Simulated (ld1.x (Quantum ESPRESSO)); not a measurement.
## BP86 PAW dataset for radium, scalar-relativistic all-electron reference.

```
Element                 : radium (Ra)
Generator               : ld1.x (Quantum ESPRESSO) 7.5
Type                    : PAW
Functional              : BP86
Relativity              : scalar-relativistic
Frozen core             : [Rn]
Valence charge          : 2
Reference configuration : 6d0 7s1 7p0 (charge +1)
Partial waves           : 7s (bound): rcut 3.10, rcutus 4.00 bohr; 7s channel at 0.1 Ry: rcut 3.10, rcutus 4.00 bohr; 7p (bound, empty): rcut 3.90, rcutus 4.55 bohr; 7p channel at 0.05 Ry: rcut 3.90, rcutus 4.55 bohr; 6d (bound, empty): rcut 3.15, rcutus 4.25 bohr; 6d channel at 3.2 Ry: rcut 3.15, rcutus 4.25 bohr
Local potential         : all-electron potential smoothed inside 4.40 bohr (lloc = -1)
Core correction         : Bessel-smoothed model core, default radius (core density twice the valence density)
Augmentation charge     : BESSEL, radius 3.30 bohr
```

Does the generator finish with these settings?

No. ld1.x (Quantum ESPRESSO) 7.5 stopped with "new_paw_hamiltonian: negative rho": the spherical valence density built from the smooth waves and the augmentation charge turned negative at some radius.

Run time: the calculation behind this lasted 0.2 s of wall time on one thread (processor not recorded).
